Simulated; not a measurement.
The mean radii <r> (bohr) of the occupied orbitals of an atom or ion are listed with their occupations. Method: scalar-relativistic Kohn-Sham, PBEsol, spin-polarised, spherical densities, finite nucleus; Fermi nuclear charge, rms radius of each element as measured or else 0.836 A^(1/3) + 0.57 fm; computed with a radial shooting solver on a logarithmic mesh with Libxc functionals.

orbital  occ.      <r>
1s up       1  0.01411
1s down     1  0.01411
2s up       1  0.05924
2s down     1  0.05924
2p up       3  0.05486
2p down     3  0.05486
3s up       1   0.1527
3s down     1   0.1527
3p up       3   0.1564
3p down     3   0.1564
3d up       5   0.1420
3d down     5   0.1420
4s up       1   0.3305
4s down     1   0.3305
4p up       3   0.3543
4p down     3   0.3542
4d up       5   0.3667
4d down     5   0.3665
4f up       7   0.3614
4f down     7   0.3612
5s up       1   0.6591
5s down     1   0.6587
5p up       3   0.7182
5p down     2   0.7182

Name the element and its charge. Open shells, if any, are filled with parallel spins first.

Answer. Z = 90, thorium, charge +23: Th23+ in [Kr] 4d10 4f14 5s2 5p5. The 1s radius gives Z: for a bare nucleus <r> = (2 gamma + 1)/(2Z) with gamma = sqrt(1 - (Z/c)^2), 0.01393 bohr for Z = 90, and screening makes it slightly larger (0.01411 here). The occupations add up to 67, and the charge is Z minus that.

The calculation behind this took 0.24 s of wall time on one thread (processor not recorded).
